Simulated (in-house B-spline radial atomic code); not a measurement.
**Binding energies in Pa⁺**

NIST's tabulated ground configuration is [Rn] 5f2 7s2; each binding energy is the energy of the ion with one electron taken from that subshell, relaxed, less that of the parent. Level of theory: Dirac-Hartree-Fock, average of configuration, Fermi nucleus of rms radius 5.69952 fm; calculated with an all-electron radial atomic-structure program (B-spline basis). Energies include first-order Breit, QED and recoil terms.

```
subshell  X-ray name  binding energy (eV)   -ε (eV)  relaxation (eV)
      1s           K               112607  113418.8            104.0
      2s          L1              21127.3   21287.1             62.5
   2p1/2          L2              20326.3   20491.6             68.2
   2p3/2          L3              16743.7   16861.9             62.4
      3s          M1               5385.3    5441.5             35.5
   3p1/2          M2               5024.2    5081.1             37.1
   3p3/2          M3               4193.8    4238.4             33.8
   3d3/2          M4               3623.5    3668.5             37.5
   3d5/2          M5               3456.4    3497.9             36.4
   4p1/2          N2               1242.3    1263.5             16.7
   4p3/2          N3               1025.2    1042.3             15.0
   4d3/2          N4                764.8     781.1             15.2
   4d5/2          N5                724.8     740.0             14.7
      5s          O1                325.9     333.7              6.8
   5p1/2          O2                261.2     268.6              6.5
   5p3/2          O3                211.3     217.4              5.7
   5d3/2          O4                113.6     118.7              5.0
   5d5/2          O5                106.2     110.9              4.8
      6s          P1                61.12     63.10             1.80
   6p1/2          P2                 40.3     42.06             1.64
   6p3/2          P3                31.68     32.97             1.26
      5f           -                12.82     14.90             2.22
      7s           -                   11     11.17             0.15
```

Relaxation = -ε minus the binding energy without Breit, QED and recoil terms.

Emission lines follow as differences of binding energies, with λ = 12398.42 eV·Å / E:

```csv
line,holes,energy (eV),wavelength (Å)
K-L3,1s → 2p3/2,95862.9,0.12933
K-L2,1s → 2p1/2,92280.3,0.13436
K-M3,1s → 3p3/2,108412.8,0.11436
L3-M5,2p3/2 → 3d5/2,13287.3,0.9331
L2-M4,2p1/2 → 3d3/2,16702.8,0.7423
L1-M3,2s → 3p3/2,16933.5,0.73218
L3-M1,2p3/2 → 3s,11358.4,1.0916
L2-N4,2p1/2 → 4d3/2,19561.5,0.63382
```

Question: What screening constant σ does Moseley's law, E = (3/4)·13.6057 eV·(Z - σ)², need for K-L3?

Answer: σ = -5.92.

Moseley's non-relativistic formula needs a falling, then negative, screening constant for heavy elements, because relativity binds the 1s electron more strongly than the formula allows.

Question: What does it cost to remove both a 2s and a 5p3/2 electron?

Answer: 21363 eV, which is 24 eV more than the two single binding energies together.

Question: What does it cost to remove both a 3d5/2 and a 3d3/2 electron?

Answer: 7180 eV, which is 100.1 eV more than the two single binding energies together.

Question: What does it cost to remove both a 3p1/2 and a 4d3/2 electron?

Answer: 5835 eV, which is 45.94 eV more than the two single binding energies together.

Cost: 40 timed runs behind this took 1.3 to 2 s of wall time each (median 1.4 s), on one thread (processor not recorded).
